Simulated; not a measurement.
**What a proton shuttle does**

CH₆Si ([CH3][SiH3]) + NH₃ → SiNH₅ ([NH2][SiH3]) + CH₄ (links in brackets), a four-centre ligand exchange, has a barrier of 2.374 eV above its start structure and a step energy of -0.440 eV. One H₂O is now added to the ring of the saddle, taking the hydrogen and handing on one of its own. Gas-phase electronic energies, without zero-point energy, by CCSD(T) at an estimated basis limit (MP2 extrapolated from triple and quadruple zeta, plus CCSD(T) − MP2 in triple zeta); the program, def2-TZVPP and QZVPP, frozen cores, on PBE0-D4/def2-TZVP structures. Extrapolation: Hartree–Fock as exp(−7.88 √X), correlation as X^−2.97. Each barrier counts from its own start structure, which holds all the molecules, is reached by relaxing down from the saddle and may not be the deepest complex; no counterpoise correction.

(1) What are the barrier and the step energy with the shuttle? (An estimate is asked for; the value comes from the calculation.)

T1 diagnostic: at most 0.011.

For scale, one of the runs: CCSD(T)/def2-TZVPP, 289 basis functions, launched by `dft run in.yaml --threads 8 --pin off --events-out ev --progress --plain --max-ram 19148MiB`. Hardware: 8 CPU threads of an Arm Neoverse V2, shared host. Wall time 100 s; peak host memory 9.2 GiB.

Answers

(1) By the calculation: Barrier 2.461 eV, 0.087 eV higher than without; step energy -0.382 eV, both from the start structure. Counted from all the molecules apart, the saddle lies at 2.052 eV with the shuttle and at 2.275 eV without; the start well goes from -0.099 to -0.410 eV. At the saddle the angle at each passing proton is N–H···C 150° without the shuttle, against N–H···O 155° and O–H···C 169° with it. Bringing in the extra molecule costs entropy, which these electronic energies leave out.
